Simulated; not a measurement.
Values are calculated unless marked as measured or tabulated.
Fr25+, configuration [Kr] 4d10 4f14 5s2. Level of theory: non-relativistic Kohn-Sham, XLYP, spin-unpolarised, spherical densities, point nucleus; relativity is left out, which matters for an element this heavy (a radial shooting solver on a logarithmic mesh with Libxc functionals).

Normalised radial functions P(r) = r R(r), r in bohr:

r	4s	4p
0.002327	0.2508	0.0167
0.002688	0.2801	0.0220
0.003079	0.3093	0.0283
0.003528	0.3395	0.0365
0.004074	0.3719	0.0475
0.004668	0.4018	0.0607
0.00539	0.4314	0.0784
0.006176	0.4556	0.0994
0.007075	0.4741	0.1253
0.008171	0.4844	0.1591
0.009362	0.4824	0.1979
0.01081	0.4640	0.2472
0.01239	0.4275	0.3019
0.01419	0.3689	0.3646
0.01639	0.2797	0.4389
0.01878	0.1682	0.5145
0.02169	0.0223	0.5964
0.02484	-0.1377	0.6697
0.02869	-0.3211	0.7340
0.03287	-0.4931	0.7715
0.03766	-0.6447	0.7736
0.04349	-0.7565	0.7224
0.04983	-0.7889	0.6107
0.05755	-0.7192	0.4163
0.06593	-0.5397	0.1617
0.07554	-0.2518	-0.1480
0.08724	0.1428	-0.5025
0.09995	0.5452	-0.8130
0.1154	0.9162	-1.0485
0.1322	1.1227	-1.1181
0.1527	1.1029	-0.9767
0.175	0.8191	-0.6255
0.2005	0.3002	-0.0962
0.2315	-0.4071	0.5675
0.2652	-1.0810	1.1716
0.3063	-1.6366	1.6542
0.3509	-1.9012	1.8745
0.4021	-1.8819	1.8432
0.4643	-1.6071	1.5834
0.532	-1.2148	1.2152
0.6144	-0.7851	0.8054
0.7039	-0.4517	0.4785
0.8064	-0.2239	0.2469
0.9314	-0.0888	0.1031
1.067	-0.0306	0.0376
1.232	-0.0078	0.0104
1.412	-0.0017	0.0024
1.63	-0.0002	0.0004
1.868	0.0000	0.0001
2.14	0.0000	0.0000
2.472	0.0000	0.0000
2.832	0.0000	0.0000
3.27	0.0000	0.0000
3.747	0.0000	0.0000

4s: eigenvalue -1499.1 eV, 3 radial nodes at r = 0.0221, 0.0830, 0.214 bohr, <r> = 0.390 bohr, 90 % of the charge inside 0.555 bohr. 4p: eigenvalue -1383.8 eV, 2 radial nodes at r = 0.0709, 0.205 bohr, <r> = 0.390 bohr, 90 % of the charge inside 0.561 bohr.

The run behind this took 0.12 s of wall time on one thread (processor not recorded).
